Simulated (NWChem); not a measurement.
Molecule: GaNH₄F₂; SMILES of its parts N.[F][GaH][F]

```xyz
8

Ga    -0.2910    -0.0280     0.2906
H     -0.5730    -0.3293     1.7995
F     -0.6440     1.5812    -0.3809
F     -0.5124    -1.3015    -0.9317
N      1.7969     0.1388    -0.0818
H      2.4351     0.0175     0.7029
H      1.9284     1.0673    -0.4844
H      2.0027    -0.5600    -0.7965
```
Atoms are numbered in this order, from 1.

Program: NWChem. All runs use the structure optimised with B3LYP/6-31G* (spherical d). GIAO values for the isolated, static molecule; σ is the absolute isotropic shielding, δ = σ(reference) − σ with the isolated reference molecule computed at the same levels (19F: trichlorofluoromethane, 1H: tetramethylsilane, 15N: ammonia).

Question: Estimate the computed values for KT2/pcSseg-1. Quantities: σ Ga1 (ppm); δ H2 (ppm); δ F3 (ppm); δ N5 (ppm); δ H6 (rotor mean) (ppm).

Answer: 
| Quantity | Value |
|---|---|
| σ Ga1 (ppm) | 1565.7 |
| δ H2 (ppm) | 5.08 |
| δ F3 (ppm) | -203.1 |
| δ N5 (ppm) | 39.3 |
| δ H6 (rotor mean) (ppm) | 1.98 |
